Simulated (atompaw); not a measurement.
**Pseudopotential generation for cerium: PAW (atompaw), LDA (PW92), scalar-relativistic.**

atompaw 4.2.0.5 was run on this input:

```
Ce 58
LDA-PW scalarrelativistic loggrid 2001 logderivrange -2 5 176
6 6 5 4 0 0
6 1 0
5 2 1
4 3 1
0 0 0
c
c
c
c
c
v
c
c
c
c
v
c
c
v
c
2
3.00 2.50 2.00 2.50
y
0.2
n
y
3.6
n
y
0.5
n
custom polynom2 7 10 vanderbiltortho gaussian
3 0.5 vpsmatchnc
3.00
3.00
3.00
3.00
3.00
3.00
PWSCFOUT
UPFDX 0.0125d0 UPFXMIN -7.d0 UPFZMESH 58.d0
END
```

Command:

```bash
atompaw < Ce.input > Ce.log
```

Output (summary file):

```
[... start of the log left out ...]
   Valence                  :     -406.28400572035679

 PAW parameters:
       lmax =            2
         rc =    3.0085632617919149
        irc =         1513
   rc_shape =    2.5091659647512641
    rc_vloc =    2.0099302698378203
    rc_core =    2.5091659647512641
   Vloc: VPS match (norm-conservation) with l= 3;e=   5.0000E-01
   Projector type: improved polynomial pseudization + Vanderbilt ortho.
   Gaussian compensation charge shape with gausstol =   1.0000E-04

 Number of basis functions     6
 No.   n  nodes  l      Energy         Cp coeff         Occ
  1    6    5    0   -0.2852516E+00  0.2483886E+03  0.2000000E+01
  2  999    6    0    0.2000000E+00  0.2677553E+02  0.0000000E+00
  3    6    4    1   -0.1035940E+00  0.3318652E+02  0.0000000E+00
  4  999    5    1    0.3600000E+01 -0.2040126E-02  0.0000000E+00
  5    5    2    2   -0.2337214E+00  0.2291717E+02  0.1000000E+01
  6  999    3    2    0.5000000E+00  0.8866445E-01  0.0000000E+00

 Eigenvalues of overlap operator (in the basis of projectors):
    1       -1.55659844E+01
    2        1.29421300E-02
    3        3.27561191E-02
    4        6.28338406E+03
    5        1.12768287E+04
    6        1.76843483E+05

The overlap operator has at least one negative eigenvalue!
It might be not positive definite...
Program is stopping.
This probably means that your projectors are too similar
or that your PAW basis is incomplete.
Advice: try to change your input parameters (f.i. : reference energies).
```

The run stopped because the overlap operator built from these waves and projectors is not positive definite.

The run took about 8.1 s on one core of a shared server CPU.
